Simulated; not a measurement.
The input (input.yaml):

```yaml
crystal:
  lattice:
    - [10.47, 0.0, 0.0]
    - [0.0, 10.47, 0.0]
    - [0.0, 0.0, 16.49]
  atoms:
    - { symbol: Li, position: [0.0, 0.0, 0.0606428] }
    - { symbol: Li, position: [0.3333333, 0.0, 0.0606428] }
    - { symbol: Li, position: [0.6666667, 0.0, 0.0606428] }
    - { symbol: Li, position: [0.0, 0.3333333, 0.0606428] }
    - { symbol: Li, position: [0.3333333, 0.3333333, 0.0606428] }
    - { symbol: Li, position: [0.6666667, 0.3333333, 0.0606428] }
    - { symbol: Li, position: [0.0, 0.6666667, 0.0606428] }
    - { symbol: Li, position: [0.3333333, 0.6666667, 0.0606428] }
    - { symbol: Li, position: [0.6666667, 0.6666667, 0.0606428] }
    - { symbol: Li, position: [0.1666667, 0.1666667, 0.1664645] }
    - { symbol: Li, position: [0.5, 0.1666667, 0.1664645] }
    - { symbol: Li, position: [0.8333333, 0.1666667, 0.1664645] }
    - { symbol: Li, position: [0.1666667, 0.5, 0.1664645] }
    - { symbol: Li, position: [0.5, 0.5, 0.1664645] }
    - { symbol: Li, position: [0.8333333, 0.5, 0.1664645] }
    - { symbol: Li, position: [0.1666667, 0.8333333, 0.1664645] }
    - { symbol: Li, position: [0.5, 0.8333333, 0.1664645] }
    - { symbol: Li, position: [0.8333333, 0.8333333, 0.1664645] }
    - { symbol: Li, position: [0.0, 0.0, 0.2722862] }
    - { symbol: Li, position: [0.3333333, 0.0, 0.2722862] }
    - { symbol: Li, position: [0.6666667, 0.0, 0.2722862] }
    - { symbol: Li, position: [0.0, 0.3333333, 0.2722862] }
    - { symbol: Li, position: [0.3333333, 0.3333333, 0.2722862] }
    - { symbol: Li, position: [0.6666667, 0.3333333, 0.2722862] }
    - { symbol: Li, position: [0.0, 0.6666667, 0.2722862] }
    - { symbol: Li, position: [0.3333333, 0.6666667, 0.2722862] }
    - { symbol: Li, position: [0.6666667, 0.6666667, 0.2722862] }
    - { symbol: Fe, position: [0.1112512, 0.5488563, 0.3972104], spin: 1.0 }
magnetization:
  spin_polarized: true
basis:
  ecutwfc: 420.0
kpoints:
  mp_grid: { grid: [2, 2, 1] }
hamiltonian:
  xc: pbe
scf:
  occupations: { method: gaussian, width: 0.15 }
  lower_state_search: "off"
relax:
  f_tol: 0.03
  max_steps: 60
  adjacent_minimum: "off"
  constraints: [{ sites: [0, 1, 2, 3, 4, 5, 6, 7, 8] }]
output:
  write_density: true
  write_potential: true
  elf: true
  volumetric_format: npy
```

Command:

```bash
$ dft run input.yaml --threads 4 --pin off --max-ram 10240MiB --backend cpu --events-out ev --progress --plain --runs-dir out
```

Hardware: 4 threads of Intel(R) Xeon(R) Platinum 8488C (Sapphire Rapids) (shared host).

Roughly how long does this run take, and how much memory?

10 min, with a peak of 3.9 GiB, for 9 ionic steps.
